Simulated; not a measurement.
Relaxation of [HO2]− (intended: bonds O1–O2, O2–H3; all coordinates scaled by 0.88). Method: PBE-D3(BJ)/def2-TZVPD, restricted as run.

Input:
```yaml
crystal:
  periodic: [false, false, false]
  atoms:
    - { symbol: O, position_ang: [0.9205, -0.2189, 0.0207] }
    - { symbol: O, position_ang: [-0.183, 0.4295, -0.0003] }
    - { symbol: H, position_ang: [-0.7375, -0.2107, -0.0204] }
basis:
  gaussian: { orbitals: def2-TZVPD }
hamiltonian:
  xc: pbe
  dispersion: d3bj
total_charge: -1
magnetization:
  spin_polarized: false
relax:
  f_tol: 0.004
  max_steps: 150
  escape_saddle: false
```

Output:

```
[...]
integrals: 0.01 GiB planned
419 factors; their error is unknown
mean field: 0.16 GiB planned
mean field evaluation 1: about -4102.2437 eV, gradient 3.1e1 eV
mean field evaluation 2: about -4099.1609 eV, gradient 5.1e1 eV
mean field evaluation 4: about -4103.7806 eV, gradient 5.0e0 eV
mean field evaluation 8: about -4103.8103 eV, gradient 3.8e-1 eV
mean field evaluation 16: about -4085.5326 eV, gradient 6.0e1 eV
mean field evaluation 32: about -4094.8388 eV, gradient 1.4e0 eV
mean field -4103.81045785 eV, -150.8122526635 hartree, gradient 1.4e-5 eV, S^2 0.000000; 5 other end points of the search recorded, 0 dependent functions left out
the calculation of the forces begins
reference -4103.81048873 eV, -150.8122537983 hartree; 9, 9 occupied and 80, 80 virtual orbitals, 419 factors
relax step   1: F+E_penalty+E_count = -4103.82472920 eV  Δ(F+E_penalty+E_count) = +0.000e0 eV  max|allowed force component| = 1.070e1 eV/Å  Δτ_max = 0.0000 Å  (205 SCF iters, accepted)
these checks for a lower state are left out or cut short: starts, cluster_reference, orbital_swaps, neighbouring_geometries, increment
integrals: 0.01 GiB planned
419 factors; their error is unknown
mean field: 0.16 GiB planned
mean field evaluation 64: about -4104.9583 eV, gradient 1.3e-4 eV
mean field -4104.95833897 eV, -150.8544365166 hartree, gradient 1.3e-5 eV, S^2 0.000000; 0 other end points of the search recorded, 0 dependent functions left out
the calculation of the forces begins
reference -4104.95837203 eV, -150.8544377315 hartree; 9, 9 occupied and 80, 80 virtual orbitals, 419 factors
relax step   2: F+E_penalty+E_count = -4104.97258280 eV  Δ(F+E_penalty+E_count) = -1.148e0 eV  max|allowed force component| = 3.310e0 eV/Å  Δτ_max = 0.0838 Å  (36 SCF iters, accepted)
these checks for a lower state are left out or cut short: starts, cluster_reference, orbital_swaps, neighbouring_geometries, increment
integrals: 0.01 GiB planned
419 factors; their error is unknown
mean field: 0.16 GiB planned
mean field -4105.16851889 eV, -150.8621604860 hartree, gradient 1.8e-5 eV, S^2 0.000000; 0 other end points of the search recorded, 0 dependent functions left out
the calculation of the forces begins
reference -4105.16855298 eV, -150.8621617387 hartree; 9, 9 occupied and 80, 80 virtual orbitals, 419 factors
relax step   3: F+E_penalty+E_count = -4105.18275229 eV  Δ(F+E_penalty+E_count) = -2.102e-1 eV  max|allowed force component| = 9.002e-1 eV/Å  Δτ_max = 0.0596 Å  (30 SCF iters, accepted)
these checks for a lower state are left out or cut short: starts, cluster_reference, orbital_swaps, neighbouring_geometries, increment
integrals: 0.01 GiB planned
419 factors; their error is unknown
mean field: 0.16 GiB planned
mean field -4105.19844067 eV, -150.8632600910 hartree, gradient 2.7e-5 eV, S^2 0.000000; 0 other end points of the search recorded, 0 dependent functions left out
the calculation of the forces begins
reference -4105.19847506 eV, -150.8632613551 hartree; 9, 9 occupied and 80, 80 virtual orbitals, 419 factors
relax step   4: F+E_penalty+E_count = -4105.21273761 eV  Δ(F+E_penalty+E_count) = -2.999e-2 eV  max|allowed force component| = 2.426e-1 eV/Å  Δτ_max = 0.0456 Å  (31 SCF iters, accepted)
these checks for a lower state are left out or cut short: starts, cluster_reference, orbital_swaps, neighbouring_geometries, increment
integrals: 0.01 GiB planned
419 factors; their error is unknown
mean field: 0.15 GiB planned
mean field -4105.19977344 eV, -150.8633090695 hartree, gradient 1.2e-5 eV, S^2 0.000000; 0 other end points of the search recorded, 0 dependent functions left out
the calculation of the forces begins
reference -4105.19980788 eV, -150.8633103352 hartree; 9, 9 occupied and 80, 80 virtual orbitals, 419 factors
relax step   5: F+E_penalty+E_count = -4105.21405817 eV  Δ(F+E_penalty+E_count) = -1.321e-3 eV  max|allowed force component| = 1.188e-1 eV/Å  Δτ_max = 0.0156 Å  (31 SCF iters, accepted)
these checks for a lower state are left out or cut short: starts, cluster_reference, orbital_swaps, neighbouring_geometries, increment
integrals: 0.01 GiB planned
419 factors; their error is unknown
mean field: 0.15 GiB planned
mean field evaluation 96: about -4105.2002 eV, gradient 7.7e-5 eV
mean field -4105.20018060 eV, -150.8633240324 hartree, gradient 1.2e-5 eV, S^2 0.000000; 0 other end points of the search recorded, 0 dependent functions left out
the calculation of the forces begins
reference -4105.20021503 eV, -150.8633252975 hartree; 9, 9 occupied and 80, 80 virtual orbitals, 419 factors
relax step   6: F+E_penalty+E_count = -4105.21446317 eV  Δ(F+E_penalty+E_count) = -4.050e-4 eV  max|allowed force component| = 4.671e-3 eV/Å  Δτ_max = 0.0042 Å  (32 SCF iters, accepted)
these checks for a lower state are left out or cut short: starts, cluster_reference, orbital_swaps, neighbouring_geometries, increment
integrals: 0.01 GiB planned
419 factors; their error is unknown
mean field: 0.15 GiB planned
mean field -4105.20018096 eV, -150.8633240458 hartree, gradient 1.3e-5 eV, S^2 0.000000; 0 other end points of the search recorded, 0 dependent functions left out
the calculation of the forces begins
reference -4105.20021539 eV, -150.8633253110 hartree; 9, 9 occupied and 80, 80 virtual orbitals, 419 factors
relax step   7: F+E_penalty+E_count = -4105.21446354 eV  Δ(F+E_penalty+E_count) = -3.657e-7 eV  max|allowed force component| = 3.577e-4 eV/Å  Δτ_max = 0.0001 Å  (32 SCF iters, accepted)
integrals: 0.01 GiB planned
419 factors; their error is unknown
mean field: 0.15 GiB planned
mean field evaluation 128: about -4105.2002 eV, gradient 2.5e-4 eV
mean field -4105.20018096 eV, -150.8633240458 hartree, gradient 1.3e-5 eV, S^2 0.000000; 1 other end points of the search recorded, 0 dependent functions left out
the calculation of the forces begins
reference -4105.20021539 eV, -150.8633253110 hartree; 9, 9 occupied and 80, 80 virtual orbitals, 419 factors
Total energy: -4105.21449797 eV, -150.8638501859 hartree
Atom 0 at     1.076291    -0.264755     0.024116 Å, force     0.000092    -0.000074     0.000002 eV/Å
Atom 1 at    -0.230322     0.509125    -0.000688 Å, force    -0.000358    -0.000210    -0.000011 eV/Å
Atom 2 at    -0.845968    -0.244469    -0.023428 Å, force     0.000266     0.000284     0.000009 eV/Å
Dipole moment:    -0.609083     0.002202    -0.015107 e Å
```

Vibrations at the relaxed geometry, end of the output:

```
the calculation of the forces begins
reference -4105.20016759 eV, -150.8633235544 hartree; 9, 9 occupied and 80, 80 virtual orbitals, 419 factors
these checks for a lower state are left out or cut short: stability, starts, cluster_reference, orbital_swaps, neighbouring_geometries, increment
integrals: 0.01 GiB planned
419 factors; their error is unknown
mean field: 0.16 GiB planned
mean field -4105.20013464 eV, -150.8633223434 hartree, gradient 2.6e-6 eV, S^2 0.000000; 0 other end points of the search recorded, 0 dependent functions left out
the calculation of the forces begins
reference -4105.20016907 eV, -150.8633236088 hartree; 9, 9 occupied and 80, 80 virtual orbitals, 419 factors
Total energy: -4105.21449794 eV, -150.8638501851 hartree
Atom 0 at     1.076291    -0.264755     0.024116 Å, force     0.000094    -0.000073     0.000002 eV/Å
Atom 1 at    -0.230322     0.509125    -0.000688 Å, force    -0.000358    -0.000214    -0.000011 eV/Å
Atom 2 at    -0.845968    -0.244469    -0.023428 Å, force     0.000265     0.000287     0.000009 eV/Å
Dipole moment:    -0.609082     0.002202    -0.015106 e Å
Vibrations: 752.02 1089.01 3624.54 cm⁻¹, zero-point energy 0.338822 eV
```

Outcome: the intended bonds are there; minimum. Bonds are judged by distance (1.2 times the sum of covalent radii, 1.32 for bridging hydrogen, 1.5 where pieces are held stiffly; atoms across a flat four-ring of two O, N, S or halogen bridges, and doubly bridged s-block atoms, are not joined).
